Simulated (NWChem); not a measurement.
System: C2H4O2; SMILES C1OCO1

```xyz
8

C      0.9689     0.0000     0.0000
O      0.0000    -1.0241     0.0000
C     -0.9689     0.0000     0.0000
O      0.0000     1.0241     0.0000
H      1.6075     0.0000    -0.9068
H      1.6075     0.0000     0.9068
H     -1.6075     0.0000     0.9068
H     -1.6075     0.0000    -0.9068
```
Atoms are numbered in this order, from 1.

Level: PBE0/def2-SVP (NWChem), optimised geometry, unscaled harmonic frequencies. 

```tsv
frequency (cm⁻¹)	IR intensity (km/mol)
173	13.2
921	0.0
1004	107.9
1070	0.0
1071	0.0
1132	0.0
1137	0.0
1146	279.0
1171	0.0
1184	18.7
1340	0.0
1458	31.6
1534	19.9
1574	0.0
2990	230.9
3010	0.0
3049	0.0
3053	155.1
```

```json
{
  "zero_point_energy": "40.0 kcal/mol",
  "thermal correction to the enthalpy at 298.15 K (with zero-point energy)": "43.0 kcal/mol",
  "heat capacity Cv": "10.8 cal/(mol K)",
  "entropy at 298.15 K and 1 atm (symmetry number 4)": "61.4 cal/(mol K)",
  "dipole_moment": "0.00 D"
}
```

Rigid rotor and harmonic oscillator.
